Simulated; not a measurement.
`S[CH2][ZnH]` + NH₃ → `[NH2][ZnH]` + CH₃SH at 298.15 K and 1 bar (ligand exchange at a Zn–C bond).

Isolated molecules relaxed with PBE0-D4/def2-TZVP; ΔE leaves out vibrations. CCSD(T)/CBS adds triple-zeta CCSD(T) − MP2 to the extrapolated MP2 energy (def2 sets, frozen cores). This one scheme is used for every species. Scalar relativity is left out up to krypton. Each species was taken in one conformer, which may not be the lowest.

```tsv
species	CCSD(T)/CBS energy (Eh)	H − E (kJ/mol)	S (J/(mol·K))
`S[CH2][ZnH]`	-2216.58625	126.5	311.1
NH₃	-56.50880	100.5	192.4
`[NH2][ZnH]`	-1834.88092	93.2	261.0
CH₃SH	-438.22835	133.0	253.2
```

H − E and S are ideal-gas, rigid-rotor, harmonic terms from PBE0-D4/def2-TZVP, for one conformer and one mirror image of each species. 1 Eh = 2625.50 kJ/mol, R = 8.31446 J/(mol·K).

Question: By hand: ΔE, ΔH, ΔS and ΔG.

Answer: ΔE = (-1834.88092) + (-438.22835) − (-2216.58625) − (-56.50880) = -0.01422 Eh = -37.3 kJ/mol. Δ(H − E) = 93.2 + 133.0 − 126.5 − 100.5 = -0.8, so ΔH = -38.1 kJ/mol. ΔS = 261.0 + 253.2 − 311.1 − 192.4 = 10.7 J/(mol·K). ΔG = -38.1 − 298.15 × (10.7)/1000 = -41.3 kJ/mol.

Question: By hand: the equilibrium constant, and the temperature at which ΔG would vanish if ΔH and ΔS stayed fixed.

Answer: log₁₀ K = −ΔG/(RT ln 10) = 7.2. ΔH and −TΔS have one sign here, so there is no such temperature.

The number of gas molecules stays the same, so ΔS is small and ΔH decides. A doubt of 5 kJ/mol in ΔE shifts log₁₀ K by 0.9 here. Other conformers and mirror images would add mixing entropy, several J/(mol·K) or more a flexible species. These are equilibria of isolated gas molecules and say nothing of rates. Largest T1 diagnostic: 0.016 (customary marks: 0.02 for closed shells, 0.045 for open ones).

ΔS is within the doubt of such terms, so its sign, and with it that verdict, could turn.

Wall times of runs on species here (4 to 7 atoms): PBE0-D4/def2-TZVP relaxation (4 runs), 2.4 to 29 s each; PBE0-D4/def2-TZVP vibrational analysis (4 runs), 7.5 s to 1.9 min each. They ran on 2 to 4 threads of various AMD EPYC, Arm Neoverse and Intel Xeon processors (where recorded). Some hosts were shared, and the program was a development build.
